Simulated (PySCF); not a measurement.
## Radial density of Bk⁵⁵⁺ (berkelium, charge +55)

PW91, [Kr] 4d6, high-spin 5D determinant. All numbers are calculated (PySCF 2.14, scalar relativity by spin-free X2C-1e, in an uncontracted even-tempered set (18 s from 8 bohr⁻², ratio 2.5; 14 p from 10 bohr⁻², ratio 2.5; 8 d from 10 bohr⁻², ratio 2.5; 4 f from 46 bohr⁻², ratio 2.7; 3 g from 69 bohr⁻², ratio 2.7)).

```csv
r (bohr),4πr²ρ (e/bohr),4πr²(ρα − ρβ)
0.0120,131.4,0.0114
0.0202,134.4,0.1512
0.0340,190.0,1.2296
0.0573,158.9,5.3921
0.0963,172.8,6.6508
0.162,103.6,0.5772
0.272,74.33,18.4814
0.458,11.62,3.4399
0.771,0.04405,0.0174
```

Densities and radii are taken from the X2C orbitals without a picture-change correction, which distorts them close to the nucleus.

Spin-orbit coupling is strong in this species (close to jj coupling), so the high-spin LS determinant is a model state, not a physical level.
